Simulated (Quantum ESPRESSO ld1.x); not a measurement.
ld1.x (Quantum ESPRESSO 7.5) input

```
 &input
    atom='Md',
    iswitch=1,
    rel=1,
    lsd=1,
    dft='PZ',
    config='[Rn] 5f13 6d1',
    verbosity='high',
    prefix='ld1',
    max_out_wfc=37,
    file_charge='ld1.rho',
 /
```

Output:

```
     Program LD1 v.7.5 starts

     --------------------------- All-electron run ----------------------------

     scalar relativistic calculation

     atomic number is101.00
     dft =PZ   lsd =1 sic =0 latt =0  beta=0.20 tr2=1.0E-14
     Exchange-correlation= PZ
                           (   1   1   0   0   0   0   0)
     mesh =2153 r(mesh) =  99.57185 a.u. xmin = -8.00 dx = 0.00800
     1 Ry =  13.60569312 eV, c = 137.03599908

     n l     nl                  e(Ry)          e(Ha)          e(eV)
     1 0     1S 1( 1.00)  -10774.319978859   -5387.159989429-146592.0912413
     2 0     2S 1( 1.00)   -2090.806203540   -1045.403101770 -28446.8675850
     2 1     2P 1( 3.00)   -1668.125167741    -834.062583871 -22695.9991230
     3 0     3S 1( 1.00)    -543.217006792    -271.608503396  -7390.8438936
     3 1     3P 1( 3.00)    -428.525098515    -214.262549257  -5830.3809859
     4 0     4S 1( 1.00)    -145.745455288     -72.872727644  -1982.9679387
     4 1     4P 1( 3.00)    -108.495335365     -54.247667682  -1476.1542382
     3 2     3D 1( 5.00)    -344.117707752    -172.058853876  -4681.9599299
     5 0     5S 1( 1.00)     -33.951241969     -16.975620984   -461.9301794
     5 1     5P 1( 3.00)     -21.941446380     -10.970723190   -298.5285861
     4 2     4D 1( 5.00)     -76.356520496     -38.178260248  -1038.8833858
     6 0     6S 1( 1.00)      -5.049519691      -2.524759846    -68.7022153
     5 2     5D 1( 5.00)     -10.871647247      -5.435823623   -147.9162962
     4 3     4F 1( 7.00)     -44.037023137     -22.018511568   -599.1542228
     6 1     6P 1( 3.00)      -2.345937741      -1.172968870    -31.9181090
     5 3     5F 1( 7.00)      -0.879075258      -0.439537629    -11.9604282
     6 2     6D 1( 1.00)      -0.453360920      -0.226680460     -6.1682896
     1 0     1S 2( 1.00)  -10774.320075172   -5387.160037586-146592.0925517
     2 0     2S 2( 1.00)   -2090.804901934   -1045.402450967 -28446.8498758
     2 1     2P 2( 3.00)   -1668.123938194    -834.061969097 -22695.9823942
     3 0     3S 2( 1.00)    -543.206632545    -271.603316273  -7390.7027448
     3 1     3P 2( 3.00)    -428.514127812    -214.257063906  -5830.2317219
     4 0     4S 2( 1.00)    -145.737466927     -72.868733464  -1982.8592515
     4 1     4P 2( 3.00)    -108.487913712     -54.243956856  -1476.0532615
     3 2     3D 2( 5.00)    -344.108475252    -172.054237626  -4681.8343153
     5 0     5S 2( 1.00)     -33.920012305     -16.960006152   -461.5052781
     5 1     5P 2( 3.00)     -21.903678498     -10.951839249   -298.0147279
     4 2     4D 2( 5.00)     -76.348305358     -38.174152679  -1038.7716132
     6 0     6S 2( 1.00)      -5.007550660      -2.503775330    -68.1311976
     5 2     5D 2( 5.00)     -10.829606838      -5.414803419   -147.3443073
     4 3     4F 2( 7.00)     -44.025912521     -22.012956260   -599.0030552
     6 1     6P 2( 3.00)      -2.304632346      -1.152316173    -31.3561205
     5 3     5F 2( 6.00)      -0.834872859      -0.417436429    -11.3590239
     6 2     6D 2( 0.00)      -0.408271942      -0.204135971     -5.5548228

     final scf error:  1.1E-15 reached in  29 iterations

     Etot =  -71272.882613 Ry,  -35636.441306 Ha, -969716.968821 eV
     Total magnetization:    2.00 Bohr mag.

     Ekin =   88108.245928 Ry,   44054.122964 Ha, 1198773.755708 eV
     Encl = -184419.048443 Ry,  -92209.524221 Ha,-2509148.979148 eV
     Eh   =   26126.833931 Ry,   13063.416966 Ha,  355473.684741 eV
     Exc  =   -1088.914029 Ry,    -544.457015 Ha,  -14815.430121 eV

     normalization and overlap integrals

     s(1S/1S) =  1.000000  <r> =   0.0118  <r2> =    0.0002  r(max) =   0.0067
     s(1S/2S) = -0.069055
     s(1S/3S) = -0.029885
     s(1S/4S) = -0.015377
     s(1S/5S) = -0.008059
     s(1S/6S) = -0.003576
     s(2S/2S) =  1.000000  <r> =   0.0494  <r2> =    0.0029  r(max) =   0.0415
     s(2S/3S) = -0.020113
     s(2S/4S) = -0.009824
     s(2S/5S) = -0.005082
     s(2S/6S) = -0.002248
     s(2P/2P) =  1.000000  <r> =   0.0475  <r2> =    0.0028  r(max) =   0.0365
     s(2P/3P) = -0.014614
     s(2P/4P) = -0.006835
     s(2P/5P) = -0.003398
     s(2P/6P) = -0.001272
     s(3S/3S) =  1.000000  <r> =   0.1279  <r2> =    0.0188  r(max) =   0.1182
     s(3S/4S) = -0.007376
     s(3S/5S) = -0.003653
     s(3S/6S) = -0.001600
     s(3P/3P) =  1.000000  <r> =   0.1347  <r2> =    0.0211  r(max) =   0.1240
     s(3P/4P) = -0.005903
     s(3P/5P) = -0.002808
     s(3P/6P) = -0.001043
     s(4S/4S) =  1.000000  <r> =   0.2745  <r2> =    0.0850  r(max) =   0.2631
     s(4S/5S) = -0.002733
     s(4S/6S) = -0.001162
     s(4P/4P) =  1.000000  <r> =   0.3005  <r2> =    0.1025  r(max) =   0.2850
     s(4P/5P) = -0.002159
     s(4P/6P) = -0.000780
     s(3D/3D) =  1.000000  <r> =   0.1231  <r2> =    0.0177  r(max) =   0.1016
     s(3D/4D) = -0.004331
     s(3D/5D) = -0.001844
     s(3D/6D) = -0.000354
     s(5S/5S) =  1.000000  <r> =   0.5548  <r2> =    0.3442  r(max) =   0.5320
     s(5S/6S) = -0.000810
     s(5P/5P) =  1.000000  <r> =   0.6319  <r2> =    0.4483  r(max) =   0.5998
     s(5P/6P) = -0.000535
     s(4D/4D) =  1.000000  <r> =   0.3104  <r2> =    0.1107  r(max) =   0.2873
     s(4D/5D) = -0.001598
     s(4D/6D) = -0.000301
     s(6S/6S) =  1.000000  <r> =   1.2263  <r2> =    1.6834  r(max) =   1.1106
     s(5D/5D) =  1.000000  <r> =   0.7293  <r2> =    0.6043  r(max) =   0.6656
     s(5D/6D) = -0.000202
     s(4F/4F) =  1.000000  <r> =   0.2996  <r2> =    0.1041  r(max) =   0.2448
     s(4F/5F) = -0.000850
     s(6P/6P) =  1.000000  <r> =   1.5881  <r2> =    2.8560  r(max) =   1.3783
     s(5F/5F) =  1.000000  <r> =   1.0887  <r2> =    1.4846  r(max) =   0.8064
     s(6D/6D) =  1.000000  <r> =   3.0805  <r2> =   11.3698  r(max) =   2.2634
     s(1S/1S) =  1.000000  <r> =   0.0118  <r2> =    0.0002  r(max) =   0.0067
     s(1S/2S) = -0.069055
     s(1S/3S) = -0.029886
     s(1S/4S) = -0.015377
     s(1S/5S) = -0.008062
     s(1S/6S) = -0.003575
     s(2S/2S) =  1.000000  <r> =   0.0494  <r2> =    0.0029  r(max) =   0.0415
     s(2S/3S) = -0.020113
     s(2S/4S) = -0.009824
     s(2S/5S) = -0.005084
     s(2S/6S) = -0.002247
     s(2P/2P) =  1.000000  <r> =   0.0475  <r2> =    0.0028  r(max) =   0.0365
     s(2P/3P) = -0.014615
     s(2P/4P) = -0.006835
     s(2P/5P) = -0.003399
     s(2P/6P) = -0.001273
     s(3S/3S) =  1.000000  <r> =   0.1279  <r2> =    0.0188  r(max) =   0.1182
     s(3S/4S) = -0.007376
     s(3S/5S) = -0.003655
     s(3S/6S) = -0.001599
     s(3P/3P) =  1.000000  <r> =   0.1347  <r2> =    0.0211  r(max) =   0.1240
     s(3P/4P) = -0.005903
     s(3P/5P) = -0.002809
     s(3P/6P) = -0.001043
     s(4S/4S) =  1.000000  <r> =   0.2745  <r2> =    0.0850  r(max) =   0.2631
     s(4S/5S) = -0.002734
     s(4S/6S) = -0.001161
     s(4P/4P) =  1.000000  <r> =   0.3005  <r2> =    0.1025  r(max) =   0.2850
     s(4P/5P) = -0.002160
     s(4P/6P) = -0.000781
     s(3D/3D) =  1.000000  <r> =   0.1231  <r2> =    0.0177  r(max) =   0.1016
     s(3D/4D) = -0.004331
     s(3D/5D) = -0.001845
     s(3D/6D) = -0.000353
     s(5S/5S) =  1.000000  <r> =   0.5547  <r2> =    0.3440  r(max) =   0.5320
     s(5S/6S) = -0.000810
     s(5P/5P) =  1.000000  <r> =   0.6317  <r2> =    0.4480  r(max) =   0.5998
     s(5P/6P) = -0.000536
     s(4D/4D) =  1.000000  <r> =   0.3104  <r2> =    0.1107  r(max) =   0.2873
     s(4D/5D) = -0.001599
     s(4D/6D) = -0.000299
     s(6S/6S) =  1.000000  <r> =   1.2264  <r2> =    1.6836  r(max) =   1.1106
     s(5D/5D) =  1.000000  <r> =   0.7292  <r2> =    0.6041  r(max) =   0.6656
     s(5D/6D) = -0.000201
     s(4F/4F) =  1.000000  <r> =   0.2996  <r2> =    0.1041  r(max) =   0.2448
     s(4F/5F) = -0.000851
     s(6P/6P) =  1.000000  <r> =   1.5869  <r2> =    2.8508  r(max) =   1.3783
     s(5F/5F) =  1.000000  <r> =   1.0884  <r2> =    1.4833  r(max) =   0.8064
     s(6D/6D) =  1.000000  <r> =   3.1281  <r2> =   11.8279  r(max) =   2.2634

     ------------------------ End of All-electron run ------------------------
```

Run on one thread of a shared host, so times are rough (Intel(R) Xeon(R) Processor @ 2.60GHz): 0.81 s of CPU time, 2.2 s wall, 29 iterations on 2153 mesh points.
